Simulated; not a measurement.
`CB(C)C[SiH3]` + BH₃ → `BC[SiH3]` + `CBC`  (formal exchange of groups at a C–B bond)

Calculated with an electronic-structure code (gas phase, PBE0-D4/def2-TZVP geometries, no zero-point term in ΔE). CBS: MP2 limit from def2 TZ/QZ plus the TZ coupled-cluster correction, frozen cores. This one scheme is used for every species. Functionals use def2-TZVPP. One conformer a species, not always the lowest.

```
        level  ΔE (kcal/mol)
  LDA (SPW92)           -3.6
      PBE0-D4           -1.7
   r2SCAN0-D4           -1.7
       revPBE           -4.2
         PBE0           -3.1
        BHLYP           -2.5
  HF/def2-SVP           -1.6
HF/def2-TZVPP           -1.8
```

Problem. What does CCSD(T)/CBS give? (Estimate.)

Solution. The calculation gave: -0.7 kcal/mol. The listed levels differ from it by -2.9, -1.0, -1.0, -3.5, -2.4, -1.8, -0.9, -1.1 kcal/mol.

Largest T1 diagnostic among the species: 0.011.

The D4 term adds +2.3 kcal/mol with B3LYP and +1.4 kcal/mol with PBE0; it sums over pairs of atoms, weighted by their polarisabilities, and B3LYP, whose exchange is more repulsive, gets the larger term. Leaving LDA and LC-ωPBE aside and taking each functional with its dispersion term where it has one, the values, not all of them listed here, spread over 1.7 kcal/mol, from PBE-D4 to BHLYP-D4.

B3LYP here is the variant with VWN-RPA as its local correlation; programs differ in this.

CCSD(T)/CBS has its own doubt, a few kJ/mol and more with outer-core shells, so smaller differences from it don't rank the levels.

Wall-clock times of runs on species here (4 to 16 atoms): CCSD(T)/def2-SVP single point (4 runs), 0.3 to 9.5 s each; LC-wPBE/def2-TZVPP single point (2 runs), 2.7 to 3.7 s each; r2SCAN0-D4/def2-TZVPP single point (4 runs), 0.7 to 7 s each; PBE0-D4/def2-TZVP vibrational analysis (4 runs), 3.5 s to 4.9 min each. They ran on 2 to 4 threads of Arm Neoverse V1 (where recorded). Some hosts were shared, and the program was a development build.
